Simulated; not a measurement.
Reactions of `NB[SiH2]Cl`.

Isolated molecules relaxed with PBE0-D4/def2-TZVP; ΔE leaves out vibrations. CBS: MP2 limit from def2 TZ/QZ plus the TZ coupled-cluster correction, frozen cores. This one scheme is used for every species. For Ge outer-core shells are correlated without core-valence functions, which leaves a few kJ/mol of doubt a bond. Scalar relativity is left out up to krypton. One conformer a species, not always the lowest.

(1) Order these by ΔE at CCSD(T)/CBS, lowest first. (Best estimate.)
A. `NB[SiH2]Cl` + `CCN` → `CCNBN` + `[SiH3]Cl`
B. `NB[SiH2]Cl` + `CO[SiH2]S` → `CO[SiH2]S[SiH2]Cl` + `BN`
C. `NB[SiH2]Cl` + CH₄ → `C[SiH2]BN` + HCl
D. `NB[SiH2]Cl` + H–F → `FB[SiH2]Cl` + NH₃
E. `NB[SiH2]Cl` + `C[O][GeH3]` → `N[BH][GeH3]` + `CO[SiH2]Cl`
F. `NB[SiH2]Cl` + `COC(=N)Cl` → `N=C(Cl)BN` + `CO[SiH2]Cl`
G. `NB[SiH2]Cl` + SiH₄ → `NB[SiH2][SiH3]` + HCl
H. `NB[SiH2]Cl` + NH₃ → `NB[SiH2]N` + HCl

Largest T1 diagnostic: 0.014, for `NB[SiH2][SiH3]`.

Results:

(1) F (-42.4 kcal/mol), A (-26.1 kcal/mol), E (-23.5 kcal/mol), B (-20.9 kcal/mol), D (+4.4 kcal/mol), H (+15.2 kcal/mol), G (+20.9 kcal/mol), C (+25.4 kcal/mol).

Wall times of runs on species here: PBE0-D4/def2-TZVP vibrational analysis (18 runs), 1.2 s to 3.2 min each. They ran on 2 threads of various AMD EPYC and Arm Neoverse processors (where recorded), plus one NVIDIA H100 GPU for one of the runs. Some shared hosts and GPUs; development build.
